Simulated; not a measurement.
Problem. Isoelectronic series with 15 electrons, each ion in its NIST ground configuration. Calculated with a radial shooting solver on a logarithmic mesh with Libxc functionals: scalar-relativistic Kohn-Sham, r2SCAN, spin-unpolarised, spherical densities, finite nucleus; meta-GGA in the generalised Kohn-Sham scheme; Fermi nuclear charge, rms radius of each element as measured or else 0.836 A^(1/3) + 0.57 fm. Total energies (hartree) and mean radii <r> (bohr):

ion    configuration  E (hartree)      3p      3s
P       [Ne] 3s2 3p3   -342.01826   2.362   1.914
V8+     [Ne] 3s2 3p3   -926.39848  0.8722  0.8568
Ga16+   [Ne] 3s2 3p3  -1812.34483  0.5519  0.5592
Ag32+   [Ne] 3s2 3p3  -4525.64902  0.3183  0.3277
Cs40+   [Ne] 3s2 3p3   -6381.0646  0.2619  0.2696
Lu56+   [Ne] 3s2 3p3  -11195.9850  0.1919  0.1958
Au64+   [Ne] 3s2 3p3  -14218.9396  0.1685  0.1705
Fr72+   [Ne] 3s2 3p3  -17711.4311  0.1497  0.1498
Am80+   [Ne] 3s2 3p3  -21737.9458  0.1343  0.1323
Lr88+   [Ne] 3s2 3p3  -26389.5479  0.1213  0.1172

Estimate the row of Eu48+ ([Ne] 3s2 3p3).

Solution. E (hartree) -8595.3759; 3p 0.2219; 3s 0.2277.

Run times: 11 timed runs behind this took 0.05 to 0.06 s of wall time each (median 0.05 s), on one thread (processor not recorded).
